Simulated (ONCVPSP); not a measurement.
## hafnium (Hf): ONCV pseudisation with LDA (Perdew-Zunger), scalar-relativistic reference atom.

The input file (ONCVPSP 4.0.1):

```
# ATOM AND REFERENCE CONFIGURATION
# atsym  z   nc   nv     iexc    psfile
  Hf 72.00   12    2        3      upf
#
#   n    l    f
    1    0    2.00
    2    0    2.00
    2    1    6.00
    3    0    2.00
    3    1    6.00
    3    2   10.00
    4    0    2.00
    4    1    6.00
    4    2   10.00
    4    3   14.00
    5    0    2.00
    5    1    6.00
    5    2    2.00
    6    0    2.00
#
# PSEUDOPOTENTIAL AND OPTIMIZATION
# lmax
    2
#
#   l,   rc,      ep,       ncon, nbas, qcut
    0    2.30    0.00    4    7    2.20
    1    2.40    0.12    4    9    3.10
    2    1.95    0.00    4    9    5.80
#
# LOCAL POTENTIAL
# lloc, lpopt,  rc(5),   dvloc0
    4    3    1.85    0.00
#
# VANDERBILT-KLEINMAN-BYLANDER PROJECTORs
# l, nproj, debl
    0    3    0.40
    1    3    3.80
    2    1    3.60
#
# MODEL CORE CHARGE
# icmod, fcfact, rcfact
    3    3.00    1.10
#
# LOG DERIVATIVE ANALYSIS
# epsh1, epsh2, depsh
   -2.00    5.00    0.02
#
# OUTPUT GRID
# rlmax, drl
    6.00    0.01
#
# TEST CONFIGURATIONS
# ncnf
    4
# nvcnf
#   n    l    f
    2
    5    2    2.00
    6    0    1.00
#
    2
    5    2    2.00
    6    0    0.00
#
    2
    5    2    1.00
    6    0    0.00
#
    2
    5    2    3.00
    6    0    1.00
#
```

Command:

```bash
oncvpsp.x < Hf.dat > Hf.out
```

Resulting log (shortened: citation, most of the input echo, consistency checks and plot data are left out):

```
ONCVPSP  (Optimized Norm-Conservinng Vanderbilt PSeudopotential)
scalar-relativistic version 4.0.1

#   n    l    f        energy (Ha)
    1    0    2.00    -2.3972394E+03
    2    0    2.00    -4.1001544E+02
    2    1    6.00    -3.6015411E+02
    3    0    2.00    -9.3402731E+01
    3    1    6.00    -7.8509448E+01
    3    2   10.00    -6.0852224E+01
    4    0    2.00    -1.8792635E+01
    4    1    6.00    -1.3904317E+01
    4    2   10.00    -7.5874740E+00
    4    3   14.00    -6.2592610E-01
    5    0    2.00    -2.4683785E+00
    5    1    6.00    -1.3122974E+00
    5    2    2.00    -1.0557078E-01
    6    0    2.00    -1.9361617E-01

Reference configufation results
  iterations    33
  all-electron total energy (Ha)   -1.50692056D+04

Begin loop to  construct optimized pseudo wave functions
and semi-local pseudopoentials for all angular momenta

   Wellstate for l =  0  n =  7
     eigenvalue =   0.2064
     asymptotic potential =   0.7064
     half-point radius =  8.1747

   Wellstate for l =  0  n =  8
     eigenvalue =   0.6064
     asymptotic potential =   1.1064
     half-point radius =  8.3454

Calculating optimized projector #   1

 for l=   0

    Fraction of norm inside rc  0.161483
    Optimizing pswf for qcut=   2.20 a_B^-1,  ecut=   2.42 Ha

optimize: ERROR ps0norm > uunorm, code will stop
```

The run stopped because the continuity conditions at rc already need more norm inside rc than the all-electron wave has, so norm conservation cannot be met.

The run took about 1.4 s on one core of a shared server CPU.
